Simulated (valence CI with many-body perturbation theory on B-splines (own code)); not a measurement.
Results of a calculation; reference values are marked as such.
**Energy levels of Md XXXVII**

Level of theory: relativistic CI+MBPT: five valence electrons over a frozen Dirac-Fock core [Kr] 4d10 4f14, radial functions for each j: 9 s, 9 p, 8 d, 6 f, 3 g, 1 h, with the one-electron correlation potential Σ1, the two-electron term Σ2, the three-electron term Σ3, Breit, model QED; selected CI, second order for the rest (own B-spline code, finite nucleus).

The last digits are not significant, and no measured levels were compared; by estimate large intervals hold to a few tenths of a per cent, small ones and those within an open d or f shell to about a per cent. The list stops below the first excitations out of the core.

Levels 1 to 9 of 9, with energies above the lowest level, (5s^2 5p1/2^2 5p3/2) J=3/2. "Leading %" is the weight of the configuration and term that name the level; weights of strongly mixed levels are sums over their largest components and can fall short. In the jj column 3d3/2^4 stands for four electrons in 3d with j = 3/2.

```tsv
No.	Configuration	Term	J	E (eV)	Leading %	Leading jj	g
1	5s2 5p3	2P°	3/2	0.00	48	5s^2 5p1/2^2 5p3/2 (100 %)	1.347
2	5s2 5p3	4S°	3/2	126.65	55	5s^2 5p1/2 5p3/2^2 (99 %)	1.462
3	5s2 5p3	2D°	5/2	130.49	99	5s^2 5p1/2 5p3/2^2 (99 %)	1.197
4	5s2 5p2 5d	2D	3/2	133.11	41	5s^2 5p1/2^2 5d3/2 (99 %)	0.788
5	5s2 5p3	2P°	1/2	135.54	99	5s^2 5p1/2 5p3/2^2 (99 %)	0.661
6	5s2 5p2 5d	2D	5/2	161.21	34	5s^2 5p1/2^2 5d5/2 (98 %)	1.205
7	5s 5p4	4P	5/2	213.59	68	5s 5p1/2^2 5p3/2^2 (96 %)	1.471
8	5s 5p4	2S	1/2	224.42	62	5s 5p1/2^2 5p3/2^2 (96 %)	2.055
9	5s 5p4	2P	3/2	225.37	46	5s 5p1/2^2 5p3/2^2 (93 %)	1.185
```

The ionisation energy to 5s2 5p2 3P_0 of the next ion comes out as 1281.5 eV (NIST: 1290 ± 60 eV (theoretical)). All 9 levels together are meant to be complete up to 255.89 eV.

The run behind this needed 2.6 min of wall time on one thread of Arm Neoverse V1. The host was shared, so the time is rough.
